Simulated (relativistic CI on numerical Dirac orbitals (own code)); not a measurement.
Energy levels of Ts46+

Calculated at this level of theory: Dirac-Coulomb-Breit CI, separate exchange-only KLI orbitals for each configuration, model QED, unscaled Slater integrals (own radial code, finite nucleus).

Configurations in the expansion (outside the closed core [Kr] 4d10 4f14): 5s2.5p6.5d3, 5s2.5p6.5d2.5f, 5s2.5p5.5d4, 5s2.5p6.5d2.5g, 5s2.5p6.5d2.6s, 5s.5p6.5d4, 5s2.5p6.5d.5f.6s, 5s2.5p6.5d2.6p, 5s2.5p6.5d.5f.5g, 5s.5p6.5d3.5f, 5s2.5p6.5d.5f2, 5s2.5p6.5f3, 5s2.5p6.5f2.5g, 5s2.5p6.5f2.6s, 5s2.5p6.5f2.6p, 5s2.5p6.5d.5g2, 5s2.5p6.5f.5g2, 5s2.5p6.5g3, 5s2.5p6.5g2.6s, 5s2.5p6.5g2.6p, 5s2.5p6.5d.6s2, 5s2.5p6.5f.6s2, 5s2.5p6.5g.6s2, 5s2.5p6.6s2.6p, 5p6.5d5, 5p5.5d6, 5s2.5p6.5d.5g.6s, 5s2.5p6.5f.5g.6s, 5s2.5p6.5g.6s.6p. Double excitations out of closed p, d and f shells are left out; levels of such configurations are missing from the list, as are those of other unlisted configurations, and high levels can miss mixing partners. These lack a partner that the ground configuration has and come out too high: 5s.5p6.5d3.5f.

The lowest level is 5s2.5p6.5d3 2D_3/2, with 43 % of that term; Hund's rules for 5s2.5p6.5d3 give 4F with J = 3/2, of which the calculation keeps J, while another term leads.

| No. | Configuration | Term | J | E (eV) | % | Next component (%) | Landé g | jj configuration (%) |
| --- | --- | --- | --- | --- | --- | --- | --- | --- |
| 1 | 5s2.5p6.5d3 | 2D | 3/2 | 0.000 | 43 | 39 4F | 0.762 | 5d3/2^3 (100) |
| 2 | 5s2.5p6.5d3 | 4F | 5/2 | 49.864 | 78 | 19 2D | 1.064 | 5d3/2^2 5d5/2 (100) |
| 3 | 5s2.5p6.5d3 | 4P | 3/2 | 51.660 | 38 | 35 4F | 1.155 | 5d3/2^2 5d5/2 (100) |
| 4 | 5s2.5p6.5d3 | 4P | 1/2 | 53.672 | 55 | 44 2P | 1.773 | 5d3/2^2 5d5/2 (100) |
| 5 | 5s2.5p6.5d3 | 2H | 9/2 | 53.971 | 50 | 40 2G | 1.027 | 5d3/2^2 5d5/2 (100) |
| 6 | 5s2.5p6.5d3 | 2G | 7/2 | 53.998 | 50 | 25 4F | 1.033 | 5d3/2^2 5d5/2 (99) |
| 7 | 5s2.5p6.5d3 | 2D | 5/2 | 62.449 | 52 | 25 2F | 1.203 | 5d3/2^2 5d5/2 (99) |
| 8 | 5s2.5p6.5d3 | 4F | 7/2 | 102.854 | 73 | 25 2G | 1.144 | 5d3/2 5d5/2^2 (100) |
| 9 | 5s2.5p6.5d3 | 4F | 9/2 | 105.033 | 47 | 40 2H | 1.132 | 5d3/2 5d5/2^2 (99) |
| 10 | 5s2.5p6.5d3 | 4P | 3/2 | 106.047 | 40 | 36 2D | 1.095 | 5d3/2 5d5/2^2 (100) |
| 11 | 5s2.5p6.5d3 | 2P | 1/2 | 107.155 | 55 | 44 4P | 1.554 | 5d3/2 5d5/2^2 (100) |
| 12 | 5s2.5p6.5d3 | 4P | 5/2 | 107.336 | 49 | 29 2D | 1.340 | 5d3/2 5d5/2^2 (99) |
| 13 | 5s2.5p6.5d3 | 2H | 11/2 | 108.651 | 100 |  | 1.086 | 5d3/2 5d5/2^2 (100) |
| 14 | 5s2.5p6.5d3 | 2F | 7/2 | 111.211 | 73 | 24 2G | 1.077 | 5d3/2 5d5/2^2 (99) |
| 15 | 5s2.5p6.5d3 | 2F | 5/2 | 111.223 | 45 | 42 2D | 1.073 | 5d3/2 5d5/2^2 (99) |
| 16 | 5s2.5p6.5d3 | 2D | 3/2 | 118.212 | 85 | 11 2P | 0.852 | 5d3/2 5d5/2^2 (99) |
| 17 | 5s2.5p6.5d3 | 2G | 9/2 | 157.883 | 47 | 43 4F | 1.180 | 5d5/2^3 (100) |
| 18 | 5s2.5p6.5d3 | 2P | 3/2 | 162.083 | 46 | 36 2D | 1.175 | 5d5/2^3 (99) |
| 19 | 5s2.5p6.5d3 | 2D | 5/2 | 165.576 | 57 | 21 2F | 1.181 | 5d5/2^3 (99) |
| 20 | 5s2.5p5.5d4 | 4P° | 3/2 | 184.258 | 20 | 19 2P° | 1.397 | 5p3/2^3 5d3/2^4 (98) |
| 21 | 5s2.5p5.5d4 | 4D° | 5/2 | 230.648 | 28 | 22 6D° | 1.469 | 5p3/2^3 5d3/2^3 5d5/2 (98) |
| 22 | 5s2.5p5.5d4 | 4P° | 1/2 | 234.219 | 27 | 25 2P° | 1.689 | 5p3/2^3 5d3/2^3 5d5/2 (99) |
| 23 | 5s2.5p5.5d4 | 2F° | 7/2 | 234.738 | 24 | 23 4D° | 1.228 | 5p3/2^3 5d3/2^3 5d5/2 (97) |
| 24 | 5s2.5p5.5d4 | 2D° | 3/2 | 234.807 | 26 | 22 4F° | 1.296 | 5p3/2^3 5d3/2^3 5d5/2 (98) |
| 25 | 5s2.5p5.5d4 | 4F° | 9/2 | 234.941 | 27 | 22 4G° | 1.187 | 5p3/2^3 5d3/2^3 5d5/2 (98) |
| 26 | 5s2.5p5.5d4 | 2H° | 11/2 | 237.304 | 30 | 30 4G° | 1.141 | 5p3/2^3 5d3/2^3 5d5/2 (99) |
| 27 | 5s2.5p5.5d4 | 2G° | 7/2 | 238.020 | 22 | 21 2F° | 1.094 | 5p3/2^3 5d3/2^3 5d5/2 (97) |
| 28 | 5s2.5p5.5d4 | 2F° | 5/2 | 239.960 | 24 | 22 2D° | 1.047 | 5p3/2^3 5d3/2^3 5d5/2 (98) |
| 29 | 5s2.5p5.5d4 | 4D° | 3/2 | 241.801 | 21 | 17 4P° | 1.381 | 5p3/2^3 5d3/2^3 5d5/2 (96) |
| 30 | 5s2.5p5.5d4 | 4D° | 5/2 | 242.907 | 24 | 18 2D° | 1.239 | 5p3/2^3 5d3/2^3 5d5/2 (97) |
| 31 | 5s2.5p5.5d4 | 2G° | 9/2 | 244.497 | 32 | 21 4F° | 1.117 | 5p3/2^3 5d3/2^3 5d5/2 (98) |
| 32 | 5s2.5p5.5d4 | 2F° | 7/2 | 245.634 | 25 | 24 4F° | 1.136 | 5p3/2^3 5d3/2^3 5d5/2 (98) |
| 33 | 5s2.5p5.5d4 | 2F° | 5/2 | 249.336 | 33 | 27 4G° | 0.856 | 5p3/2^3 5d3/2^3 5d5/2 (80) |
| 34 | 5s2.5p5.5d4 | 2D° | 3/2 | 253.418 | 33 | 25 4F° | 0.833 | 5p3/2^3 5d3/2^3 5d5/2 (78) |
| 35 | 5s2.5p5.5d4 | 4D° | 1/2 | 253.978 | 34 | 29 2P° | 0.694 | 5p3/2^3 5d3/2^3 5d5/2 (86) |
| 36 | 5s2.5p6.5d2.5f | 4H° | 7/2 | 277.301 | 43 | 39 2G° | 0.826 | 5d3/2^2 5f5/2 (96) |
| 37 | 5s2.5p6.5d2.5f | 4I° | 9/2 | 278.051 | 55 | 32 2H° | 0.824 | 5d3/2^2 5f5/2 (96) |
| 38 | 5s2.5p5.5d4 | 6D° | 7/2 | 281.116 | 31 | 18 6F° | 1.359 | 5p3/2^3 5d3/2^2 5d5/2^2 (94) |
| 39 | 5s2.5p5.5d4 | 6D° | 9/2 | 282.043 | 27 | 15 4H° | 1.256 | 5p3/2^3 5d3/2^2 5d5/2^2 (97) |
| 40 | 5s2.5p5.5d4 | 6D° | 3/2 | 283.311 | 22 | 18 2P° | 1.475 | 5p3/2^3 5d3/2^2 5d5/2^2 (91) |
| 41 | 5s2.5p5.5d4 | 4P° | 1/2 | 284.052 | 34 | 28 4D° | 1.576 | 5p3/2^3 5d3/2^2 5d5/2^2 (99) |
| 42 | 5s2.5p5.5d4 | 4G° | 11/2 | 284.857 | 34 | 21 4H° | 1.191 | 5p3/2^3 5d3/2^2 5d5/2^2 (98) |
| 43 | 5s2.5p5.5d4 | 4F° | 5/2 | 285.485 | 22 | 19 6P° | 1.322 | 5p3/2^3 5d3/2^2 5d5/2^2 (90) |
| 44 | 5s2.5p5.5d4 | 4D° | 7/2 | 285.550 | 29 | 17 4F° | 1.158 | 5p3/2^3 5d3/2^2 5d5/2^2 (86) |
| 45 | 5s2.5p5.5d4 | 4D° | 5/2 | 286.124 | 33 | 14 4P° | 1.288 | 5p3/2^3 5d3/2^2 5d5/2^2 (84) |
| 46 | 5s2.5p6.5d2.5f | 2P° | 1/2 | 286.976 | 39 | 20 4D° | 0.828 | 5d3/2^2 5f5/2 (83) |
| 47 | 5s2.5p5.5d4 | 4I° | 13/2 | 287.332 | 45 | 44 4H° | 1.151 | 5p3/2^3 5d3/2^2 5d5/2^2 (99) |
| 48 | 5s2.5p5.5d4 | 4H° | 9/2 | 287.831 | 24 | 17 4F° | 1.121 | 5p3/2^3 5d3/2^2 5d5/2^2 (85) |
| 49 | 5s2.5p5.5d4 | 4G° | 11/2 | 288.160 | 30 | 25 2I° | 1.148 | 5p3/2^3 5d3/2^2 5d5/2^2 (96) |
| 50 | 5s2.5p5.5d4 | 4P° | 3/2 | 288.304 | 25 | 24 4F° | 1.270 | 5p3/2^3 5d3/2^2 5d5/2^2 (90) |
| 51 | 5s2.5p5.5d4 | 4F° | 7/2 | 288.395 | 26 | 24 4G° | 1.154 | 5p3/2^3 5d3/2^2 5d5/2^2 (94) |
| 52 | 5s2.5p5.5d4 | 4F° | 5/2 | 289.157 | 17 | 16 2D° | 1.063 | 5p3/2^3 5d3/2^2 5d5/2^2 (80) |
| 53 | 5s2.5p5.5d4 | 2K° | 15/2 | 289.245 | 55 | 45 4I° | 1.122 | 5p3/2^3 5d3/2^2 5d5/2^2 (100) |
| 54 | 5s2.5p6.5d2.5f | 2F° | 5/2 | 289.338 | 31 | 23 4G° | 0.902 | 5d3/2^2 5f5/2 (76) |
| 55 | 5s2.5p5.5d4 | 2G° | 9/2 | 289.393 | 31 | 22 4G° | 1.115 | 5p3/2^3 5d3/2^2 5d5/2^2 (93) |
| 56 | 5s2.5p5.5d4 | 2H° | 11/2 | 289.717 | 42 | 13 2I° | 1.084 | 5p3/2^3 5d3/2^2 5d5/2^2 (77) |
| 57 | 5s2.5p5.5d4 | 4D° | 7/2 | 290.019 | 19 | 19 2G° | 1.169 | 5p3/2^3 5d3/2^2 5d5/2^2 (89) |
| 58 | 5s2.5p5.5d4 | 2G° | 9/2 | 291.307 | 29 | 23 2H° | 1.115 | 5p3/2^3 5d3/2^2 5d5/2^2 (94) |
| 59 | 5s2.5p5.5d4 | 2F° | 5/2 | 291.816 | 38 | 17 4G° | 1.032 | 5p3/2^3 5d3/2^2 5d5/2^2 (96) |
| 60 | 5s2.5p5.5d4 | 4D° | 7/2 | 292.842 | 31 | 16 2F° | 1.195 | 5p3/2^3 5d3/2^2 5d5/2^2 (84) |
| 61 | 5s2.5p5.5d4 | 2I° | 13/2 | 293.238 | 56 | 28 4H° | 1.095 | 5p3/2^3 5d3/2^2 5d5/2^2 (99) |
| 62 | 5s2.5p5.5d4 | 4F° | 3/2 | 293.376 | 27 | 22 2D° | 1.143 | 5p3/2^3 5d3/2^2 5d5/2^2 (86) |
| 63 | 5s2.5p5.5d4 | 4G° | 11/2 | 295.947 | 43 | 24 2H° | 1.164 | 5p3/2^3 5d3/2^2 5d5/2^2 (95) |
| 64 | 5s2.5p5.5d4 | 2D° | 3/2 | 296.058 | 36 | 20 4F° | 1.081 | 5p3/2^3 5d3/2^2 5d5/2^2 (85) |
| 65 | 5s2.5p5.5d4 | 2F° | 5/2 | 297.325 | 23 | 17 4F° | 1.161 | 5p3/2^3 5d3/2^2 5d5/2^2 (81) |
| 66 | 5s2.5p5.5d4 | 2H° | 9/2 | 297.491 | 22 | 21 4F° | 1.098 | 5p3/2^3 5d3/2^2 5d5/2^2 (84) |
| 67 | 5s2.5p5.5d4 | 4D° | 1/2 | 298.936 | 59 | 14 2P° | 0.653 | 5p3/2^3 5d3/2^2 5d5/2^2 (97) |
| 68 | 5s2.5p5.5d4 | 4D° | 3/2 | 299.220 | 28 | 23 4F° | 1.028 | 5p3/2^3 5d3/2^2 5d5/2^2 (94) |
| 69 | 5s2.5p5.5d4 | 2F° | 5/2 | 299.567 | 26 | 23 2D° | 1.136 | 5p3/2^3 5d3/2^2 5d5/2^2 (97) |
| 70 | 5s2.5p5.5d4 | 2F° | 7/2 | 300.445 | 23 | 21 4D° | 1.168 | 5p3/2^3 5d3/2^2 5d5/2^2 (87) |

Energies count from the lowest computed level; ° marks odd parity. Filled j subshells are mostly left out of the jj labels.

The mean weight of the leading LS term, summed over parents, in these 70 levels is 38 %, and that of the leading jj configuration (from the same eigenvectors) 94 %, so jj coupling describes them better and the LS labels are nominal.

At this charge energies of transitions that change n are usually good to better than 1 %, and those within a shell (Δn = 0) to a few per cent.

LS names give the leading component of a level, which can be under half, so a name can repeat, a term be missing and a line seem to break the LS rules.

Timing: the calculation behind this took 3.3 s on one thread of Arm Neoverse V1. The host was shared with other jobs.
